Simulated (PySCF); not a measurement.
## Ionisation energy of Ac⁴⁶⁺ by level of theory

Ac⁴⁶⁺ [Kr] 4d7 [4d3/2^4 4d5/2^3, M_J = 9/2] → Ac⁴⁷⁺ [Kr] 4d6 [4d3/2^4 4d5/2^2, M_J = 4], as a difference of total energies. Calculation: PySCF 2.14, in an uncontracted even-tempered set (16 s from 6.3 bohr⁻², ratio 2.8; 14 p from 8.2 bohr⁻², ratio 2.8; 9 d from 8.2 bohr⁻², ratio 2.8; 3 f from 34 bohr⁻², ratio 3); the two-component X2C-1e Hamiltonian. Correlated levels: [Ar] 3d10 frozen; the 90 highest virtual spinors dropped. "Screened" scales the spin-orbit matrix elements by Boettger's factors to mimic the two-electron term; Breit and QED terms are absent.

| method | ionisation energy (eV) |
| --- | --- |
| GHF (spin-free) | 2517.5 |
| GMP2 (spin-free) | 2517.8 |
| GHF (screened spin-orbit) | 2502.7 |
| GMP2 (screened spin-orbit) | 2502.6 |

Breit and QED terms and the two-electron picture change are absent.

The spin-free rows relax to the high-spin LS determinant and lack the spin-orbit shift.

The labels give the starting determinants; with spin-orbit coupling the two ends relaxed to ⟨J²⟩ = 24.75, ⟨L²⟩ = 16.38, ⟨S²⟩ = 2.61 and ⟨J²⟩ = 20.00, ⟨L²⟩ = 13.45, ⟨S²⟩ = 2.91.

For comparison: 2503 ± 4 eV (theoretical estimate listed by NIST; NIST Atomic Spectra Database, ionization energies).
